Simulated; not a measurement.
Dispersion coefficients C6 (hartree bohr^6) between ground-configuration atoms and ions, from the Casimir-Polder integral (3/pi) of alpha_A(iw) alpha_B(iw). All-electron calculation, scalar-relativistic Kohn-Sham, LB94 model potential, spin-polarised, spherical densities, finite nucleus; open shells are filled with parallel spins first (spin-orbit coupling, left out, can overturn this in heavy ions); Fermi nuclear charge, rms radius of each element as measured or else 0.836 A^(1/3) + 0.57 fm. Program: a radial shooting solver on a logarithmic mesh with Libxc functionals. Response by self-consistent Sternheimer equations with the Hartree and adiabatic LDA kernel, the relativistic mass of each level held fixed and spin-orbit coupling left out. For heavy and open-shell atoms this level of theory can miss by tens of per cent.

C6     Fe2+    Pt+    Cm+   Pt2+     Ru    Ag+     Zr     Cd
Fe2+  10.08
Pt+   31.82  104.2
Cm+   66.47  232.3  600.2
Pt2+  24.28  77.82  166.2  58.88
Ru    52.80  185.0  479.3  132.2  383.1
Ag+   23.56  76.23  165.7  57.36  131.9  56.02
Zr    79.87  290.4  815.1  202.4  653.0  203.9   1158
Cd    46.61  161.6  408.5  116.3  326.1  115.6  548.1  279.0

Static polarisabilities (bohr^3): Fe2+ ([Ar] 3d6) 3.459, Pt+ ([Xe] 4f14 5d9) 14.05, Cm+ ([Rn] 5f7 7s2) 53.60, Pt2+ ([Xe] 4f14 5d8) 9.019, Ru ([Kr] 4d7 5s1) 44.43, Ag+ ([Kr] 4d10) 9.385, Zr ([Kr] 4d2 5s2) 92.44, Cd ([Kr] 4d10 5s2) 34.19. The combination rule 2 Ca Cb / ((alpha_b/alpha_a) Ca + (alpha_a/alpha_b) Cb) gives 111.4 for Cd-Ag+, against 115.6 from the integral.

Timing: 8 timed runs behind this took 0.73 to 2.7 s of wall time each (median 1.4 s), on one thread (processor not recorded).
